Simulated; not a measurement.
A nudged elastic band was laid between two geometries of AlCl₂H₆NSi (11 atoms, charge 0, multiplicity 1).

Theory: RKS PBE-D4/6-31G*.

```
movable images  : 5
climbing image  : yes
spring          : 5.0 eV/Å²
optimiser       : quadratic models (default)
start path      : through a guess of the saddle point
force threshold : 0.03 eV/Å
iteration limit : 60
end points      : relaxed
```

First end point:

```xyz
11
Properties=species:S:1:pos:R:3
Al 0.005 -0.202 0.040
H -0.390 1.132 0.819
Cl 2.073 -0.415 -0.528
Cl -1.401 -0.953 -1.412
N -0.214 -1.681 1.449
H -0.861 -2.359 1.014
Si 1.304 -2.522 2.053
H 1.858 -3.292 0.908
H 2.205 -1.460 2.578
H 0.880 -3.441 3.161
H -0.734 -1.257 2.232
```

Last end point:

```xyz
11
Properties=species:S:1:pos:R:3
Al 0.173 -0.830 -0.188
H -0.977 1.012 1.602
Cl 1.819 0.475 -0.273
Cl -1.458 -0.524 -1.488
N 0.167 -2.263 0.879
H -0.671 -2.849 0.809
Si 1.386 -2.833 2.011
H 1.823 -4.236 1.691
H 2.555 -1.904 1.904
H 0.884 -2.832 3.429
H -0.977 0.335 1.936
```

Problem. What changes between the two ends?

Solution. Bonds broken: Al1–H2, N5–H11. Bonds formed: H2–H11. AlCl2H6NSi becomes AlCl2H4NSi + H2.

Problem. Give the energies along the band, and the barrier.

Solution. The forces met the threshold. The highest image is number 3 of 0 to 6, 129.7 kJ/mol above the first end and 66.7 kJ/mol above the last; the last end lies 63.0 kJ/mol above the first. A vibrational analysis at the climbing image gives one clearly imaginary mode, 1147i cm⁻¹: a first-order saddle point. The orbitals stay closed-shell, which can raise the energy where a bond breaks towards radicals; this wasn't checked here.

```
image  path coordinate (Å)  energy (kJ/mol)  Al1–H2 (Å)  N5–H11 (Å)  H2–H11 (Å)
    0                 0.00              0.0        1.59        1.03        2.80
    1                 0.60              8.1        1.60        1.03        2.35
    2                 1.20             43.5        1.63        1.06        1.72
    3                 1.80            129.7        1.80        1.44        1.02
    4                 2.68             71.4        2.32        2.30        0.76
    5                 3.55             63.4        2.70        2.90        0.75
    6                 4.42             63.0        2.81        3.03        0.76
```

Problem. What is the geometry of the highest image?

Solution. 
```xyz
11
Properties=species:S:1:pos:R:3
Al 0.030 -0.580 -0.145
H -0.539 0.450 1.210
Cl 1.987 -0.006 -0.693
Cl -1.520 -0.718 -1.576
N -0.089 -1.846 1.271
H -0.926 -2.443 1.228
Si 1.277 -2.566 2.162
H 2.029 -3.566 1.337
H 2.185 -1.440 2.540
H 0.750 -3.244 3.390
H -0.461 -0.492 1.588
```

Problem. What are the harmonic wavenumbers there?

Solution. 1147i, 66, 78, 112, 134, 175, 250, 399, 435, 566, 577, 646, 697, 707, 794, 900, 922, 942, 948, 1077, 1380, 1702, 1747, 2190, 2199, 2225, 3436 cm⁻¹.

The run took 4.2 min on 2 threads of Intel(R) Xeon(R) Platinum 8488C (Sapphire Rapids) (shared host), peak memory 0.18 GiB.
